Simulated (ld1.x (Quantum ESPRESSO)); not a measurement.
# Pseudopotential generation for Ga (Z = 31): ultrasoft, PBEsol, scalar-relativistic.

ld1.x (Quantum ESPRESSO) 7.5 input, shortened:

```
&input
   title='Ga', zed=31., rel=1, dft='PBESOL', iswitch=3,
   config='[Ar] 3d10 4s2 4p1 4d-2'
 /
 &inputp
   pseudotype=3, tm=.true., lloc=-1, rcloc=1.15,
   nlcc=.true., rcore=1.55
 /
6
4S  1  0   2.00   0.00  1.30  1.50  0.0
4S  1  0   0.00  -0.35  1.30  1.50  0.0
4P  2  1   1.00   0.00  1.85  2.25  0.0
4P  2  1   0.00   0.50  1.85  2.25  0.0
4D  3  2  -2.00  -0.15  2.10  2.45  0.0
4D  3  2  -2.00   1.65  2.10  2.45  0.0
 &test
   configts(1)='4s2 4p1'
 /
```

(1) Is a potential produced?

## Answers

(1) No. ld1.x (Quantum ESPRESSO) 7.5 stopped with "run_pseudo: Errors in PS-KS equation": the pseudo-atom solver did not find the valence states with the expected number of nodes, which is the usual sign of a ghost state. Before that it printed "Warning: n=1, l=0 expected 0 nodes, found 1".

Time and hardware: the calculation behind this lasted 0.8 s of wall time on one thread (processor not recorded).
